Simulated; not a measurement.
Results of a calculation; reference values are marked as such.
Species: V V. Configuration: [Ne] 3s2 3p5.75 3d1 4f0.25 (fractional occupations, a model configuration).

Code: a radial shooting solver on a logarithmic mesh with Libxc functionals. Model: Dirac Kohn-Sham, PBE, spin-unpolarised, spherical densities, finite nucleus; open shells fill j = l - 1/2 first; Fermi nuclear charge, rms radius 3.6002 fm.

Energy parts (hartree):
| part | energy |
|---|---|
| total | -944.71384 |
| kinetic | 955.02928 |
| electron-nucleus | -2209.28236 |
| Hartree | 352.98517 |
| exchange-correlation | -43.44593 |

Orbitals (lengths in bohr, moments of r in powers of bohr; r(max) is where P^2 peaks):
orbital  occ.  eigenvalue (hartree)      <r>   r(max)     <r^2>  small-component weight
1s1/2       2             -199.3350  0.06644  0.04349  0.005937                6.80e-03
2s1/2       2             -24.39738   0.3079   0.2556    0.1121                1.20e-03
2p1/2       2             -20.91429   0.2721   0.2066   0.09130                1.18e-03
2p3/2       4             -20.65343   0.2748   0.2089   0.09303                1.17e-03
3s1/2       2              -4.65076   0.9180   0.8086    0.9665                2.70e-04
3p1/2       2              -3.68296   0.9575   0.8226     1.068                2.41e-04
3p3/2    3.75              -3.64893   0.9643   0.8286     1.083                2.38e-04
3d3/2       1              -2.14152    1.061   0.8098     1.368                1.71e-04
3d5/2       0              -2.13776    1.063   0.8113     1.373                1.71e-04
4f5/2    0.25              -0.62643    3.662    3.239     15.11                2.11e-05
4f7/2       0              -0.62640    3.662    3.239     15.11                2.11e-05

The highest occupied level is 4f5/2 at -17.046 eV. The configuration is held as typed, so some empty levels lie below it. The electron density at the nucleus is 9890 e/bohr^3. The density falls to 0.001 e/bohr^3 at r = 2.83 bohr.

The calculation behind this needed 0.08 s of wall time on one thread (processor not recorded).
